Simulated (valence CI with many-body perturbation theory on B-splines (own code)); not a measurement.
Fm XCIV: calculated level list

Calculated by valence CI with perturbative core correlation (CI+MBPT): five valence electrons over a frozen Dirac-Fock core [He], radial functions for each j: 11 s, 11 p, 10 d, 8 f, 5 g, 2 h, with the one-electron correlation potential Σ1, the two-electron term Σ2, the three-electron term Σ3, Breit, model QED; selected CI, second order for the rest, scaled by the run's own slope (own B-spline code, finite nucleus).

The last digits are not significant, and no measured levels were compared; by estimate large intervals hold to a few tenths of a per cent, small ones and those within an open d or f shell to about a per cent. Among the levels kept, up to 7700 cm⁻¹ of a level comes from second order outside the variational space, and about a tenth of that is noise between levels of different J, which matters for small intervals.

Levels 46 to 90 of 137, with energies above the lowest level, (2s^2 2p1/2^2 2p3/2) J=3/2. "Leading %" is the weight of the configuration and term that name the level; weights of strongly mixed levels are sums over their largest components and can fall short. In the jj column 3d3/2^4 stands for four electrons in 3d with j = 3/2. Lifetimes count E1, E2, E3, M1 and M2 decay at the calculated energies, and are blank where another channel may lead or the interval is too uncertain; long ones can be off by a factor of two.

| No. | Configuration | Term | J | E (eV) | Leading % | Lifetime | Leading jj |
| --- | --- | --- | --- | --- | --- | --- | --- |
| 46 | 2s²2p²3d | ⁴F | 5/2 | 23881 | 50 | 1.54 fs | 2s^2 2p1/2 2p3/2 3d3/2 (100 %) |
| 47 | 2s²2p²3d | ⁴F | 3/2 | 23883 | 43 | 484 as | 2s^2 2p1/2 2p3/2 3d3/2 (100 %) |
| 48 | 2s²2p²3d | ⁴D | 1/2 | 23896 | 76 | 762 as | 2s^2 2p1/2 2p3/2 3d3/2 (100 %) |
| 49 | 2s²2p²3d | ²G | 7/2 | 23896 | 58 | 3.80 fs | 2s^2 2p1/2 2p3/2 3d3/2 (100 %) |
| 50 | 2s²2p²3d | ²D | 5/2 | 23914 | 38 | 141 as | 2s^2 2p1/2 2p3/2 3d3/2 (99 %) |
| 51 | 2s²2p²4p | ²P° | 3/2 | 23918 | 36 | 5.89 fs | 2s^2 2p1/2^2 4p3/2 (100 %) |
| 52 | 2s²2p²3d | ²D | 3/2 | 23921 | 48 | 133 as | 2s^2 2p1/2 2p3/2 3d3/2 (100 %) |
| 53 | 2s²2p²3d | ²P | 1/2 | 23938 | 40 | 132 as | 2s^2 2p1/2 2p3/2 3d3/2 (100 %) |
| 54 | 2s²2p²4d | ²D | 3/2 | 23967 | 44 | 1.51 fs | 2s^2 2p1/2^2 4d3/2 (100 %) |
| 55 | 2s²2p²4d | ²D | 5/2 | 24141 | 37 | 360 as | 2s^2 2p1/2^2 4d5/2 (99 %) |
| 56 | 2s²2p²4f | ²F° | 5/2 | 24160 | 42 | 919 as | 2s^2 2p1/2^2 4f5/2 (100 %) |
| 57 | 2s²2p²4f | ²F° | 7/2 | 24238 | 38 | 918 as | 2s^2 2p1/2^2 4f7/2 (100 %) |
| 58 | 2s2p³3p | ⁴D | 7/2 | 24239 | 39 | 26.5 fs | 2s 2p1/2^2 2p3/2 3p3/2 (79 %) |
| 59 | 2s2p³3p | ²P | 3/2 | 24262 | 32 | 1.00 fs | 2s 2p1/2^2 2p3/2 3p3/2 (92 %) |
| 60 | 2s²2p²3d | ⁴D | 7/2 | 24275 | 36 | 6.07 fs | 2s^2 2p1/2 2p3/2 3d5/2 (80 %) |
| 61 | 2s²2p²3d | ²G | 9/2 | 24282 | 66 | 516 fs | 2s^2 2p1/2 2p3/2 3d5/2 (100 %) |
| 62 | 2s2p³3p | ⁴P | 5/2 | 24287 | 32 | 490 as | 2s 2p1/2^2 2p3/2 3p3/2 (82 %) |
| 63 | 2s²2p²3d | ²P | 3/2 | 24293 | 41 | 277 as | 2s^2 2p1/2 2p3/2 3d5/2 (92 %) |
| 64 | 2s²2p²3d | ²F | 5/2 | 24293 | 42 | 241 as | 2s^2 2p1/2 2p3/2 3d5/2 (99 %) |
| 65 | 2s2p³3p | ²P | 1/2 | 24301 | 42 | 743 as | 2s 2p1/2^2 2p3/2 3p3/2 (100 %) |
| 66 | 2s²2p²3d | ²D | 5/2 | 24315 | 38 | 152 as | 2s^2 2p1/2 2p3/2 3d5/2 (81 %) |
| 67 | 2s²2p²3d | ²F | 7/2 | 24319 | 72 | 122 as | 2s^2 2p1/2 2p3/2 3d5/2 (99 %) |
| 68 | 2s²2p²3d | ²D | 3/2 | 24336 | 58 | 178 as | 2s^2 2p1/2 2p3/2 3d5/2 (99 %) |
| 69 | 2s²2p²3d | ²P | 1/2 | 24339 | 53 | 178 as | 2s^2 2p1/2 2p3/2 3d5/2 (97 %) |
| 70 | 2s2p³3d | ⁴D° | 5/2 | 24395 | 30 | 1.56 fs | 2s 2p1/2^2 2p3/2 3d3/2 (100 %) |
| 71 | 2s2p³3p | ²D | 5/2 | 24398 | 34 | 927 as | 2s 2p1/2^2 2p3/2 3p3/2 (98 %) |
| 72 | 2s2p³3d | ²F° | 7/2 | 24405 | 29 | 3.31 fs | 2s 2p1/2^2 2p3/2 3d3/2 (100 %) |
| 73 | 2s2p³3d | ⁴D° | 3/2 | 24406 | 30 | 800 as | 2s 2p1/2^2 2p3/2 3d3/2 (100 %) |
| 74 | 2s2p³3d | ⁴P° | 1/2 | 24417 | 47 | 1.64 fs | 2s 2p1/2^2 2p3/2 3d3/2 (100 %) |
| 75 | 2s2p³3p | ²P | 3/2 | 24426 | 39 | 1.13 fs | 2s 2p1/2^2 2p3/2 3p3/2 (99 %) |
| 76 | 2s2p³3p | ⁴P | 1/2 | 24435 | 35 | 2.06 fs | 2s 2p1/2^2 2p3/2 3p3/2 (97 %) |
| 77 | 2s2p³3d | ²D° | 3/2 | 24536 | 41 | 853 as | 2s 2p1/2^2 2p3/2 3d3/2 (100 %) |
| 78 | 2s2p³3d | ²F° | 5/2 | 24541 | 38 | 1.31 fs | 2s 2p1/2^2 2p3/2 3d3/2 (99 %) |
| 79 | 2s2p³3d | ⁴D° | 1/2 | 24555 | 44 | 760 as | 2s 2p1/2^2 2p3/2 3d3/2 (100 %) |
| 80 | 2s2p³3d | ⁴F° | 9/2 | 24775 | 52 | 586 fs | 2s 2p1/2^2 2p3/2 3d5/2 (100 %) |
| 81 | 2s2p³3d | ²D° | 5/2 | 24811 | 29 | 216 as | 2s 2p1/2^2 2p3/2 3d5/2 (100 %) |
| 82 | 2s2p³3d | ⁴D° | 7/2 | 24816 | 41 | 143 as | 2s 2p1/2^2 2p3/2 3d5/2 (100 %) |
| 83 | 2s2p³3d | ²D° | 3/2 | 24830 | 32 | 221 as | 2s 2p1/2^2 2p3/2 3d5/2 (99 %) |
| 84 | 2s2p³3d | ²P° | 1/2 | 24858 | 51 | 177 as | 2s 2p1/2^2 2p3/2 3d5/2 (100 %) |
| 85 | 2s2p³3d | ²F° | 7/2 | 24932 | 36 | 535 as | 2s 2p1/2^2 2p3/2 3d5/2 (100 %) |
| 86 | 2s2p³3d | ²D° | 5/2 | 24953 | 42 | 130 as | 2s 2p1/2^2 2p3/2 3d5/2 (100 %) |
| 87 | 2s2p³3d | ²P° | 3/2 | 24958 | 34 | 188 as | 2s 2p1/2^2 2p3/2 3d5/2 (100 %) |
| 88 | 2s²2p²5s | ⁴P | 1/2 | 26385 | 45 | 2.12 fs | 2s^2 2p1/2^2 5s (100 %) |
| 89 | 2s²2p²5p | ²P° | 1/2 | 26419 | 48 | 2.86 fs | 2s^2 2p1/2^2 5p1/2 (100 %) |
| 90 | 2s²2p²5p | ²P° | 3/2 | 26791 | 36 | 7.04 fs | 2s^2 2p1/2^2 5p3/2 (100 %) |

Cost: the run behind this took 2.2 min on one thread of Arm Neoverse V1. The host was shared with other jobs.
